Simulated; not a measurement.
Relaxation of Ga2F4 (start arrangement: three ligands on one centre, atom Ga1). Method: PBE-D3(BJ)/def2-TZVP, restricted as run.

Input:
```yaml
crystal:
  periodic: [false, false, false]
  atoms:
    - { symbol: Ga, position_ang: [-0.2595, 0.0, -0.6564] }
    - { symbol: Ga, position_ang: [-0.2595, 0.0, 1.7836] }
    - { symbol: F, position_ang: [1.4225, 0.0, -1.2686] }
    - { symbol: F, position_ang: [-1.1006, 1.4567, -1.2686] }
    - { symbol: F, position_ang: [-1.1006, -1.4567, -1.2686] }
    - { symbol: F, position_ang: [1.2978, 0.0, 2.6786] }
basis:
  gaussian: { orbitals: def2-TZVP }
hamiltonian:
  xc: pbe
  dispersion: d3bj
magnetization:
  spin_polarized: false
relax:
  f_tol: 0.004
  max_steps: 150
  escape_saddle: false
```

Output:

```
[...]
relax step   9: F+E_penalty+E_count = -115607.71852931 eV  Δ(F+E_penalty+E_count) = -1.175e-3 eV  max|allowed force component| = 1.295e-1 eV/Å  Δτ_max = 0.0624 Å  (33 SCF iters, accepted)
these checks for a lower state are left out or cut short: starts, cluster_reference, orbital_swaps, neighbouring_geometries, increment
integrals: 0.17 GiB planned
1360 factors; their error is unknown
mean field: 0.93 GiB planned
mean field evaluation 96: about -115607.6245 eV, gradient 1.0e-5 eV
mean field -115607.62453613 eV, -4248.5018400403 hartree, gradient 1.0e-5 eV, S^2 0.000000; 0 other end points of the search recorded, 0 dependent functions left out
the calculation of the forces begins
reference -115607.62457753 eV, -4248.5018415618 hartree; 49, 49 occupied and 171, 171 virtual orbitals, 1360 factors
relax step  10: F+E_penalty+E_count = -115607.71950073 eV  Δ(F+E_penalty+E_count) = -9.714e-4 eV  max|allowed force component| = 2.757e-1 eV/Å  Δτ_max = 0.0959 Å  (34 SCF iters, accepted)
these checks for a lower state are left out or cut short: starts, cluster_reference, orbital_swaps, neighbouring_geometries, increment
integrals: 0.17 GiB planned
1360 factors; their error is unknown
mean field: 0.92 GiB planned
mean field -115607.62601741 eV, -4248.5018944765 hartree, gradient 1.4e-5 eV, S^2 0.000000; 0 other end points of the search recorded, 0 dependent functions left out
the calculation of the forces begins
reference -115607.62605892 eV, -4248.5018960020 hartree; 49, 49 occupied and 171, 171 virtual orbitals, 1360 factors
relax step  11: F+E_penalty+E_count = -115607.72093672 eV  Δ(F+E_penalty+E_count) = -1.436e-3 eV  max|allowed force component| = 2.514e-1 eV/Å  Δτ_max = 0.0415 Å  (32 SCF iters, accepted)
these checks for a lower state are left out or cut short: starts, cluster_reference, orbital_swaps, neighbouring_geometries, increment
integrals: 0.17 GiB planned
1360 factors; their error is unknown
mean field: 0.92 GiB planned
mean field -115607.63072458 eV, -4248.5020674617 hartree, gradient 1.8e-5 eV, S^2 0.000000; 0 other end points of the search recorded, 0 dependent functions left out
the calculation of the forces begins
reference -115607.63076643 eV, -4248.5020689996 hartree; 49, 49 occupied and 171, 171 virtual orbitals, 1360 factors
relax step  12: F+E_penalty+E_count = -115607.72530991 eV  Δ(F+E_penalty+E_count) = -4.373e-3 eV  max|allowed force component| = 1.991e-1 eV/Å  Δτ_max = 0.1947 Å  (38 SCF iters, accepted)
these checks for a lower state are left out or cut short: starts, cluster_reference, orbital_swaps, neighbouring_geometries, increment
integrals: 0.17 GiB planned
1360 factors; their error is unknown
mean field: 0.93 GiB planned
mean field -115607.63274187 eV, -4248.5021415957 hartree, gradient 1.7e-5 eV, S^2 0.000000; 0 other end points of the search recorded, 0 dependent functions left out
the calculation of the forces begins
reference -115607.63278368 eV, -4248.5021431324 hartree; 49, 49 occupied and 171, 171 virtual orbitals, 1360 factors
relax step  13: F+E_penalty+E_count = -115607.72744436 eV  Δ(F+E_penalty+E_count) = -2.134e-3 eV  max|allowed force component| = 1.717e-1 eV/Å  Δτ_max = 0.0287 Å  (31 SCF iters, accepted)
these checks for a lower state are left out or cut short: starts, cluster_reference, orbital_swaps, neighbouring_geometries, increment
integrals: 0.17 GiB planned
1360 factors; their error is unknown
mean field: 0.92 GiB planned
mean field evaluation 128: about -115607.6346 eV, gradient 2.5e-5 eV
mean field -115607.63460774 eV, -4248.5022101651 hartree, gradient 2.5e-5 eV, S^2 0.000000; 0 other end points of the search recorded, 0 dependent functions left out
the calculation of the forces begins
reference -115607.63464943 eV, -4248.5022116975 hartree; 49, 49 occupied and 171, 171 virtual orbitals, 1360 factors
relax step  14: F+E_penalty+E_count = -115607.72920648 eV  Δ(F+E_penalty+E_count) = -1.762e-3 eV  max|allowed force component| = 6.427e-2 eV/Å  Δτ_max = 0.0654 Å  (33 SCF iters, accepted)
these checks for a lower state are left out or cut short: starts, cluster_reference, orbital_swaps, neighbouring_geometries, increment
integrals: 0.17 GiB planned
1360 factors; their error is unknown
mean field: 0.92 GiB planned
mean field -115607.63504618 eV, -4248.5022262776 hartree, gradient 2.0e-5 eV, S^2 0.000000; 0 other end points of the search recorded, 0 dependent functions left out
the calculation of the forces begins
reference -115607.63508782 eV, -4248.5022278078 hartree; 49, 49 occupied and 171, 171 virtual orbitals, 1360 factors
relax step  15: F+E_penalty+E_count = -115607.72977817 eV  Δ(F+E_penalty+E_count) = -5.717e-4 eV  max|allowed force component| = 1.456e-2 eV/Å  Δτ_max = 0.0355 Å  (32 SCF iters, accepted)
these checks for a lower state are left out or cut short: starts, cluster_reference, orbital_swaps, neighbouring_geometries, increment
integrals: 0.17 GiB planned
1360 factors; their error is unknown
mean field: 0.92 GiB planned
mean field -115607.63518452 eV, -4248.5022313615 hartree, gradient 2.3e-5 eV, S^2 0.000000; 0 other end points of the search recorded, 0 dependent functions left out
the calculation of the forces begins
reference -115607.63522615 eV, -4248.5022328915 hartree; 49, 49 occupied and 171, 171 virtual orbitals, 1360 factors
relax step  16: F+E_penalty+E_count = -115607.72984355 eV  Δ(F+E_penalty+E_count) = -6.539e-5 eV  max|allowed force component| = 6.610e-2 eV/Å  Δτ_max = 0.0592 Å  (33 SCF iters, accepted)
these checks for a lower state are left out or cut short: starts, cluster_reference, orbital_swaps, neighbouring_geometries, increment
integrals: 0.17 GiB planned
1360 factors; their error is unknown
mean field: 0.92 GiB planned
mean field -115607.63526236 eV, -4248.5022342222 hartree, gradient 1.4e-5 eV, S^2 0.000000; 0 other end points of the search recorded, 0 dependent functions left out
the calculation of the forces begins
reference -115607.63530402 eV, -4248.5022357530 hartree; 49, 49 occupied and 171, 171 virtual orbitals, 1360 factors
relax step  17: F+E_penalty+E_count = -115607.72997811 eV  Δ(F+E_penalty+E_count) = -1.346e-4 eV  max|allowed force component| = 1.099e-2 eV/Å  Δτ_max = 0.0109 Å  (34 SCF iters, accepted)
these checks for a lower state are left out or cut short: starts, cluster_reference, orbital_swaps, neighbouring_geometries, increment
integrals: 0.17 GiB planned
1360 factors; their error is unknown
mean field: 0.92 GiB planned
mean field evaluation 160: about -115607.6353 eV, gradient 1.9e-5 eV
mean field -115607.63530815 eV, -4248.5022359049 hartree, gradient 1.9e-5 eV, S^2 0.000000; 0 other end points of the search recorded, 0 dependent functions left out
the calculation of the forces begins
reference -115607.63534980 eV, -4248.5022374356 hartree; 49, 49 occupied and 171, 171 virtual orbitals, 1360 factors
relax step  18: F+E_penalty+E_count = -115607.73000048 eV  Δ(F+E_penalty+E_count) = -2.238e-5 eV  max|allowed force component| = 3.881e-4 eV/Å  Δτ_max = 0.0042 Å  (25 SCF iters, accepted)
these checks for a lower state are left out or cut short: starts, cluster_reference, orbital_swaps, neighbouring_geometries, increment
integrals: 0.17 GiB planned
1360 factors; their error is unknown
mean field: 0.92 GiB planned
mean field -115607.63531064 eV, -4248.5022359962 hartree, gradient 1.9e-5 eV, S^2 0.000000; 0 other end points of the search recorded, 0 dependent functions left out
the calculation of the forces begins
reference -115607.63535229 eV, -4248.5022375271 hartree; 49, 49 occupied and 171, 171 virtual orbitals, 1360 factors
relax step  19: F+E_penalty+E_count = -115607.73000170 eV  Δ(F+E_penalty+E_count) = -1.213e-6 eV  max|allowed force component| = 2.009e-4 eV/Å  Δτ_max = 0.0040 Å  (33 SCF iters, accepted)
integrals: 0.17 GiB planned
1360 factors; their error is unknown
mean field: 0.92 GiB planned
mean field -115607.63531064 eV, -4248.5022359962 hartree, gradient 2.4e-5 eV, S^2 0.000000; 1 other end points of the search recorded, 0 dependent functions left out
the calculation of the forces begins
reference -115607.63535229 eV, -4248.5022375271 hartree; 49, 49 occupied and 171, 171 virtual orbitals, 1360 factors
Total energy: -115607.73004336 eV, -4248.5057173594 hartree
Atom 0 at    -0.257766     0.000000    -1.039499 Å, force     0.000140    -0.000000    -0.000061 eV/Å
Atom 1 at     0.383796     0.000000     1.547697 Å, force     0.000185    -0.000000     0.000174 eV/Å
Atom 2 at     1.391680     0.000000    -1.678669 Å, force    -0.000201    -0.000000     0.000086 eV/Å
Atom 3 at    -1.163112     1.519706    -1.044913 Å, force    -0.000008     0.000072    -0.000024 eV/Å
Atom 4 at    -1.163112    -1.519706    -1.044913 Å, force    -0.000008    -0.000072    -0.000024 eV/Å
Atom 5 at     0.808613    -0.000000     3.260298 Å, force    -0.000109     0.000000    -0.000150 eV/Å
Dipole moment:     0.114486    -0.000000     0.461807 e Å
```

Vibrations at the relaxed geometry, end of the output:

```
mean field -115607.63527221 eV, -4248.5022345840 hartree, gradient 2.5e-6 eV, S^2 0.000000; 0 other end points of the search recorded, 0 dependent functions left out
the calculation of the forces begins
reference -115607.63531397 eV, -4248.5022361185 hartree; 49, 49 occupied and 171, 171 virtual orbitals, 1360 factors
Total energy: -115607.73004575 eV, -4248.5057174473 hartree
Atom 0 at    -0.257766     0.000000    -1.039499 Å, force     0.000286    -0.000000    -0.000047 eV/Å
Atom 1 at     0.383796     0.000000     1.547697 Å, force     0.000157     0.000000     0.000191 eV/Å
Atom 2 at     1.391680     0.000000    -1.678669 Å, force    -0.000310     0.000000     0.000092 eV/Å
Atom 3 at    -1.163112     1.519706    -1.044913 Å, force    -0.000021     0.000081    -0.000048 eV/Å
Atom 4 at    -1.163112    -1.519706    -1.044913 Å, force    -0.000021    -0.000081    -0.000048 eV/Å
Atom 5 at     0.808613     0.000000     3.260298 Å, force    -0.000091    -0.000000    -0.000140 eV/Å
Dipole moment:     0.114486     0.000000     0.461806 e Å
Vibrations: 28.74 28.80 94.71 94.72 117.96 169.66 169.66 191.56 597.63 656.31 672.61 672.63 cm⁻¹, zero-point energy 0.216662 eV
```

Outcome: the network of the start is kept, and the end is three-dimensional, 5 bonds (4 F with 1 neighbour, 1 Ga with 2 neighbours, 1 Ga with 4 neighbours); minimum. Another start of this set ends 2.95 kcal/mol lower at this level ([F][Ga]([F])[Ga]([F])[F]; D2d). Bonds are judged by distance (1.2 times the sum of covalent radii, 1.32 for bridging hydrogen, 1.5 where pieces are held stiffly; atoms across a flat four-ring of two O, N, S or halogen bridges, and doubly bridged s-block atoms, are not joined).
